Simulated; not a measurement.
Results of a calculation; reference values are marked as such.
Ionisation of the rutherfordium ion Rf3+, [Rn] 5f14 7s1, to Rf4+, [Rn] 5f14, under several functionals. Dirac Kohn-Sham, spin-unpolarised, spherical densities, finite nucleus; a radial shooting solver on a logarithmic mesh with Libxc functionals.

[
 {"functional": "RPBE", "E(Rf3+) (hartree)": "-38712.4002", "Exc (hartree)": "-605.9231", "IE (eV)": "31.851", "-e(HOMO) (eV)": "27.719", "<r> HOMO (bohr)": "2.726", "IE error (eV)": "-0.019"},
 {"functional": "exchange-only B88", "E(Rf3+) (hartree)": "-38707.2357", "Exc (hartree)": "-600.7087", "IE (eV)": "31.206", "-e(HOMO) (eV)": "27.219", "<r> HOMO (bohr)": "2.729", "IE error (eV)": "-0.664"},
 {"functional": "Wu-Cohen GGA", "E(Rf3+) (hartree)": "-38709.1534", "Exc (hartree)": "-602.6431", "IE (eV)": "31.803", "-e(HOMO) (eV)": "27.871", "<r> HOMO (bohr)": "2.697", "IE error (eV)": "-0.067"},
 {"functional": "AM05", "E(Rf3+) (hartree)": "-38693.8869", "Exc (hartree)": "-587.2477", "IE (eV)": "31.782", "-e(HOMO) (eV)": "27.886", "<r> HOMO (bohr)": "2.701", "IE error (eV)": "-0.088"},
 {"functional": "HCTH/407", "E(Rf3+) (hartree)": "-38729.4873", "Exc (hartree)": "-623.5198", "IE (eV)": "32.041", "-e(HOMO) (eV)": "27.870", "<r> HOMO (bohr)": "2.732", "IE error (eV)": "+0.171"},
 {"functional": "BLYP", "E(Rf3+) (hartree)": "-38712.9343", "Exc (hartree)": "-606.4399", "IE (eV)": "32.179", "-e(HOMO) (eV)": "28.082", "<r> HOMO (bohr)": "2.713", "IE error (eV)": "+0.309"},
 {"functional": "OLYP", "E(Rf3+) (hartree)": "-38723.0340", "Exc (hartree)": "-616.8540", "IE (eV)": "31.833", "-e(HOMO) (eV)": "27.511", "<r> HOMO (bohr)": "2.738", "IE error (eV)": "-0.037"},
 {"functional": "PBE", "E(Rf3+) (hartree)": "-38711.3862", "Exc (hartree)": "-604.8960", "IE (eV)": "31.954", "-e(HOMO) (eV)": "27.933", "<r> HOMO (bohr)": "2.712", "IE error (eV)": "+0.084"}
]

NIST Atomic Spectra Database: 31.87 eV (theoretical). Closest: RPBE. The Delta-SCF values span 0.97 eV, the total energies 35.60 hartree. The highest occupied level is 7s1/2. Spin polarisation and multiplet splitting are left out, so open shells lie too high by an amount that depends on their filling.

Beside tabulated values, note that spin-unpolarised runs miss the spin-polarisation part of the exchange energy of open shells.

Time and hardware: 16 timed runs behind this took 0.25 to 0.28 s of wall time each (median 0.26 s), on one thread (processor not recorded).
